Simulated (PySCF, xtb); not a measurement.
C2H3ClF2Si, SMILES F[SiH](/C=C\Cl)F. The values are those of a single conformer.

Harmonic wavenumbers (cm⁻¹) from GFN2-xTB (xtb 6.7.1) at its own minimum, in rising order: 26, 93, 157, 197, 247, 367, 497, 628, 651, 681, 729, 789, 851, 878, 887, 1154, 1265, 1633, 2452, 3050, 3063.

### Question
What does PBE-D3(BJ)/def2-SVP in PySCF give at its own minimum? (An estimate is asked for; the answer gives what the named calculation found.)

### Answer
36, 100, 175, 238, 301, 415, 506, 665, 685, 783, 793, 810, 862, 920, 942, 1107, 1268, 1600, 2243, 3096, 3125. Paired by order, the mean absolute difference is 45 cm⁻¹ and the zero-point energies are 29.0 and 29.5 kcal/mol.
